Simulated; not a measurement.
Values are calculated unless marked as measured or tabulated.
Ra V, 84 electrons, occupied as [Hg] 6p4.

Level of theory: Dirac Kohn-Sham, PBE, spin-unpolarised, spherical densities, point nucleus; open shells are shared between the two j in proportion to 2j + 1; speed of light set to 1370.36 atomic units (10 times the physical value, a model run) (a radial shooting solver on a logarithmic mesh with Libxc functionals).

Energy parts (hartree):
part                       energy
total                 -23110.3870
kinetic                23136.7467
electron-nucleus      -54779.4848
Hartree                 8936.7273
exchange-correlation    -404.3762

Orbitals (lengths in bohr, moments of r in powers of bohr; <r^-3> diverges for s and p1/2; r(max) is where P^2 peaks):
orbital     occ.  eigenvalue (hartree)      <r^2>   r(max)      <r>  <r^-3>  small-component weight
1s1/2          2             -3369.768  0.0003938  0.01139  0.01717       -                1.02e-03
2s1/2          2             -579.6632   0.006068  0.06174  0.07197       -                2.28e-04
2p1/2          2             -559.8756   0.004459  0.04778  0.06071       -                2.29e-04
2p3/2          4             -559.0320   0.004471  0.04786  0.06079   24520                2.29e-04
3s1/2          2             -144.2655    0.03687   0.1674   0.1799       -                7.85e-05
3p1/2          2             -134.6974    0.03371   0.1570   0.1708       -                7.81e-05
3p3/2          4             -134.5089    0.03377   0.1572   0.1710    5494                7.80e-05
3d3/2          4             -116.6620    0.02568   0.1228   0.1485   993.7                7.72e-05
3d5/2          6             -116.6101    0.02569   0.1228   0.1485   991.5                7.72e-05
4s1/2          2             -35.96225     0.1690   0.3677   0.3876       -                2.74e-05
4p1/2          2             -31.63034     0.1706   0.3649   0.3881       -                2.65e-05
4p3/2          4             -31.58306     0.1709   0.3652   0.3884    1380                2.65e-05
4d3/2          4             -23.54477     0.1723   0.3538   0.3872   226.9                2.46e-05
4d5/2          6             -23.53304     0.1724   0.3539   0.3873   226.3                2.46e-05
4f5/2          6             -12.48694     0.1701   0.3044   0.3805   55.92                2.13e-05
4f7/2          8             -12.48372     0.1701   0.3044   0.3806   55.89                2.13e-05
5s1/2          2              -8.47150     0.7489   0.7715   0.8192       -                8.21e-06
5p1/2          2              -6.87112     0.8303   0.8002   0.8606       -                7.43e-06
5p3/2          4              -6.86070     0.8316   0.8008   0.8613   304.7                7.42e-06
5d3/2          4              -4.12088      1.091   0.8771   0.9803   40.00                5.72e-06
5d5/2          6              -4.11883      1.091   0.8773   0.9806   39.89                5.71e-06
6s1/2          2              -2.25480      3.606    1.674    1.802       -                1.96e-06
6p1/2    1.33333              -1.80167      4.418    1.832    1.992       -                1.61e-06
6p3/2    2.66667              -1.79983      4.424    1.833    1.994   53.67                1.60e-06

The highest occupied level is 6p3/2 at -48.976 eV. The density falls to 0.001 e/bohr^3 at r = 3.65 bohr.

The run behind this needed 0.25 s (wall time) on one thread (processor not recorded).
